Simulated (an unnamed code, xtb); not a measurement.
One start relaxed at several levels (xtb for GFN2-xTB, else the unnamed code in def2-TZVP; correlated levels with the program's default frozen cores; the unnamed code runs unrestricted): SiH5, start shape: square pyramidal.

```xyz
6

Si    -0.0122    -0.0258    -0.0272
H      0.4215     0.8935     0.9405
H     -0.1748     0.7930    -1.1552
H     -1.4058     0.0196     0.1312
H     -0.0299    -1.2268     0.6987
H      1.2012    -0.4534    -0.5878
```
Charge 0, spin multiplicity 2.

The start has about C4v symmetry, which a relaxation tends to keep; saddle points are then followed down their imaginary modes, and whether a run stops on one can hang on numerical noise. Bonds are judged by distance (1.2 times the sum of covalent radii, 1.32 for bridging hydrogen, 1.5 where pieces are held stiffly; atoms across a flat four-ring of two O, N, S or halogen bridges, and doubly bridged s-block atoms, are not joined).

The multiplicity alone is fixed; the levels may sit in different spatial states.

```
level                       first stationary point  lowering from it (kcal/mol)                                               final structure  point group  Si–H bonds (Å)  lowest mode (cm⁻¹)  rough cost (core-s, shared machine)
--------  ----------------------------------------  ---------------------------  ------------------------------------------------------------  -----------  --------------  ------------------  -----------------------------------
GFN2-xTB             first-order saddle, 312i cm⁻¹                          1.2                              same bonds, trigonal bipyramidal          D3h  1.483 to 1.539                 407                                    -
HF        saddle of order 3, 921i, 921i, 360i cm⁻¹                         32.1  separated H4Si + H (closest contact H···H 5.0 Å), [H].[SiH4]           Cs           1.475                   -                                   30
MP2       saddle of order 3, 379i, 278i, 278i cm⁻¹                          1.3                              same bonds, trigonal bipyramidal          D3h  1.489 to 1.591                  88                                   50
CCSD(T)   saddle of order 3, 366i, 357i, 357i cm⁻¹                         15.1                                                    (withheld)   (withheld)      (withheld)                  32                                 1000
```

Problem. Estimate the withheld CCSD(T) entries.

Solution. 
- CCSD(T), final structure: separated H4Si + H (closest contact H···H 3.9 Å), [H].[SiH4]
- CCSD(T), point group: C3v
- CCSD(T), Si–H bonds (Å): 1.481

GFN2-xTB: This xTB method has no spin polarisation; the multiplicity only sets the occupations.
HF: At the end point <S²> = 0.75.
HF, CCSD(T): At the end point: Which piece holds the spin is not read from the run.
HF, CCSD(T): At the end point: Distances between the pieces and their soft modes are only loosely converged.
MP2: Another start of this set ends 18.5 kcal/mol lower at this level (H4Si + H, closest contact H···H 4.27 Å; C2v).
MP2: At the end point <S²> of the reference = 0.80.
CCSD(T): At the end point <S²> of the reference = 0.75.
